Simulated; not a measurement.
Coupled-cluster diagnostics for Mn2O2⁻.

Geometry of the doublet (PBE0-D4/def2-SVPD):

Cartesian coordinates in Å:
```
Mn 0.076 -1.284 0.369
Mn -0.067 1.140 -0.328
O 1.348 0.012 -0.506
O -1.356 0.132 0.464
```

Correlated methods freeze 12 core orbitals; core or outer-core shells of Mn are correlated, in sets that lack core-valence functions. In CCSD on the charge -1 quartet the largest single amplitude is 0.18, so its Hartree–Fock determinant may place the open shell otherwise than the density functionals do. The geometry of the quartet was relaxed on an unsound state (⟨S²⟩ 6.86, where a pure state has 3.75). At PBE0-D4/def2-TZVPD a doublet of charge -1 lies 0.41 eV below the quartet, each at its own geometry. That doublet is doubtful there (⟨S²⟩ 5.69, where a pure state has 0.75). The geometry of the sextet was relaxed on an unsound state (⟨S²⟩ 11.15, where a pure state has 8.75). At PBE0-D4/def2-TZVPD a doublet of charge -1 lies 1.51 eV below the sextet, each at its own geometry. That doublet is doubtful there (⟨S²⟩ 5.69, where a pure state has 0.75). The structure comes from a short search, and lower isomers may exist.

Geometry of the charge -1 quartet (PBE0-D4/def2-SVPD):

| atom | x (Å) | y (Å) | z (Å) |
| --- | --- | --- | --- |
| Mn1 | 0.2310 | -0.8523 | 0.7226 |
| Mn2 | -0.2665 | 1.0107 | -0.8514 |
| O3 | 1.1358 | 0.5864 | 0.4731 |
| O4 | -1.1003 | -0.7448 | -0.3444 |

Geometry of the charge -1 sextet (PBE0-D4/def2-SVPD):

```xyz
4

Mn   -0.372   -1.321    0.032
Mn    0.335    1.180    0.040
O     1.259   -0.283    0.046
O    -1.223    0.425   -0.118
```

(1) Estimate the CCSD(T) correlation energy, the shares of MP2 and (T), T1 and the reference's ⟨S²⟩ for: charge -1, quartet, own geometry in def2-SVPD; charge -1, sextet, own geometry in def2-SVPD; and the rough time on 4 threads of Arm Neoverse V2 on a shared host.

Results:

(1) 
```tsv
state	basis	correlation (eV)	MP2 share (%)	(T) share (%)	T1	⟨S²⟩ (pure)	wall time	remarks
charge -1, quartet, own geometry	def2-SVPD	-27.294	90.5	4.4	0.058	8.24 (3.75)	29 s	flagged by the program, large T1 (0.058), spin-contaminated (⟨S²⟩ 8.24)
charge -1, sextet, own geometry	def2-SVPD	-28.721	90.6	6.1	0.048	11.70 (8.75)	1.7 min	flagged by the program, spin-contaminated (⟨S²⟩ 11.70)
```
Customary marks for T1 are 0.02 (closed shells), 0.045 (open shells) and about 0.05 (3d metals). T1 exceeds 0.02 in 2 of 2 rows and 0.045 in 2; the higher it lies, the less the single-reference result can be trusted.
